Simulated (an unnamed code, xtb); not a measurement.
# F2GeInSi: which of two structures lies lower

Structure X is a doublet given by its coordinates and structure Y is a doublet given by its coordinates. Both are isolated molecules in the gas phase, relaxed with PBE0-D3(BJ)/def2-SVP.

X (Å):

```xyz
5

F    -2.7117    0.9717    0.6080
F     1.7911    1.5028    1.9748
Ge    0.9735    1.2662    0.4411
In    0.3440    0.9216   -2.2305
Si   -1.2345    1.0224   -0.0765
```

Close contacts (Å): F1–Si5 1.63, F2–Ge3 1.75, Ge3–In4 2.77, Ge3–Si5 2.28, In4–Si5 2.67.

Y (Å):

```yaml
atoms:
  - { symbol: F, position_ang: [-2.6668, 1.5379, -0.3212] }
  - { symbol: F, position_ang: [1.4741, 0.5322, 0.3825] }
  - { symbol: Ge, position_ang: [0.1113, -0.6651, -0.2213] }
  - { symbol: In, position_ang: [1.2907, 2.8535, 0.8945] }
  - { symbol: Si, position_ang: [-1.0630, 1.4201, 0.0183] }
```

Close contacts (Å): F1–Si5 1.64, F2–Ge3 1.91, F2–In4 2.38, Ge3–Si5 2.41, In4–Si5 2.89.

Task: Estimate which is lower in electronic energy at CCSD(T)/def2-SVP, and by roughly how much.

Result: The CCSD(T)/def2-SVP calculation puts structure Y lower, by 27.0 kJ/mol.

Level by level:

| level | geometry | E(Y) − E(X) (kJ/mol) | departure from the last row (kJ/mol) | job, with rough time for the two |
| --- | --- | --- | --- | --- |
| PBE0-D3(BJ)/def2-SVP | PBE0-D3(BJ)/def2-SVP | −34.5 | −7.5 | optimisation, 68 s |
| HF/def2-SVP | PBE0-D3(BJ)/def2-SVP | −89.9 | −62.9 | part of the CCSD(T) run |
| MP2/def2-SVP | PBE0-D3(BJ)/def2-SVP | −7.5 | +19.5 | part of the CCSD(T) run |
| CCSD(T)/def2-SVP | PBE0-D3(BJ)/def2-SVP | −27.0 |  | single point, 72 s |

The levels shown agree on the order. The largest departure from CCSD(T)/def2-SVP is that of HF/def2-SVP, 62.9 kJ/mol. Levels run at GFN2-xTB geometries aren't shown.

With harmonic frequencies from PBE0-D3(BJ)/def2-SVP (ideal gas, rigid rotor, one conformer each, 298.15 K, 1 atm): on the last row, ΔE + ΔZPE = −28.3 kJ/mol. A mode under 50 cm⁻¹ makes harmonic enthalpies and free energies unreliable, so none is given.

Open shells are spin-unrestricted. The correlated steps freeze 20 core orbitals; the filled d shell of Ge and In is correlated, in a basis made for valence electrons. Atoms past krypton carry core potentials in the def2 sets and no spin–orbit term is included. Codes used: unnamed code; the last row on 2 threads of Intel(R) Xeon(R) 6975P-C (Granite Rapids) on a shared host.
